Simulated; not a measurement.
`CC[O][Hf]([Cl])([N](C)C)[N](C)C` + `BN[SiH3]` → `BN([SiH3])CC` + `C[N](C)[Hf]([OH])([Cl])[N](C)C`  (substitution at a C–O bond)

Computed with an electronic-structure code on PBE0-D4/def2-TZVP structures; ΔE is electronic, products minus reactants. CCSD(T)/CBS adds triple-zeta CCSD(T) − MP2 to the extrapolated MP2 energy (def2 sets, frozen cores). DFT in def2-TZVPP. Elements past krypton have def2 core potentials. For Hf outer-core shells are correlated without core-valence functions, which leaves a few kJ/mol of doubt a bond. One conformer a species, not always the lowest.

CCSD(T)/CBS gives -1.5 kcal/mol.

**Question.** Another level gave -1.1 kcal/mol. Which?
A. ωB97M-V/def2-TZVPP
B. LDA (SPW92)/def2-TZVPP
C. BLYP/def2-TZVPP
D. HF/def2-TZVPP

**Answer.** A. ωB97M-V -1.1, BLYP 0.8, LDA (SPW92) -2.3, HF/def2-TZVPP 1.8 kcal/mol.

Largest T1 diagnostic among the species: 0.014.

The D4 term adds −0.8 kcal/mol with B3LYP and −0.2 kcal/mol with PBE0; it sums over pairs of atoms, weighted by their polarisabilities, and B3LYP, whose exchange is more repulsive, gets the larger term. Leaving LDA and LC-ωPBE aside and taking each functional with its dispersion term where it has one, the values, not all of them listed here, spread over 2.2 kcal/mol, from revPBE-D4 to B97M-V. LDA lies −1.5 kcal/mol from PBE without D4.

B3LYP here is the variant with VWN-RPA as its local correlation; programs differ in this.

CCSD(T)/CBS has its own doubt, a few kJ/mol and more with outer-core shells, so smaller differences from it don't rank the levels.

Wall-clock times of runs on species here (9 to 28 atoms): revPBE-D4/def2-TZVPP single point (4 runs), 0.85 to 4.6 s each on 4 to 11 threads, plus one NVIDIA H100 GPU for 2 of the runs; PBE0-D4/def2-TZVP vibrational analysis (2 runs), 32 s to 7.2 min each on 4 threads. They ran on various AMD EPYC and Arm Neoverse processors (where recorded). Some hosts and some GPUs were shared with other jobs. The program was a development build.
